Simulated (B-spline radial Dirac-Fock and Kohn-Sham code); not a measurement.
**Relativistic shifts of the levels of Fr⁴¹⁺**

System: the Fr⁴¹⁺ ion, 1s2 2s2 2p6 3s2 3p6 3d10 4s2 4p6 4d10.

Both columns are ΔSCF binding energies of the configuration average from a radial finite-basis atomic code: non-relativistic Hartree-Fock with a point nucleus, and Dirac-Fock with a finite nucleus and the Coulomb interaction alone, averaged over the two j levels with weights 2j+1.

| shell | Hartree-Fock (eV) | Dirac-Fock (eV) | shift (eV) | shift (%) |
| --- | --- | --- | --- | --- |
| 1s | 91739.5 | 103530.6 | +11791.03 | +12.85 |
| 2s | 17304.8 | 20527.5 | +3222.74 | +18.62 |
| 2p | 16740.9 | 17848.2 | +1107.27 | +6.61 |
| 3s | 5611.2 | 6454.1 | +842.92 | +15.02 |
| 3p | 5344.1 | 5672.5 | +328.40 | +6.15 |
| 3d | 4854.2 | 4838.2 | -15.99 | -0.33 |
| 4s | 2482.7 | 2754.7 | +272.03 | +10.96 |
| 4p | 2358.6 | 2469.4 | +110.80 | +4.70 |
| 4d | 2132.2 | 2137.0 | +4.79 | +0.22 |

Relativity binds 1s, 2s, 2p, 3s, 3p, 4s, 4p, 4d more strongly, among those listed most of all 2s in relative terms, and 3d more weakly, because the contracted s and p shells screen the nucleus better.

Values without a named source are computed, but for edge energies of neutral atoms, which are taken from tables.
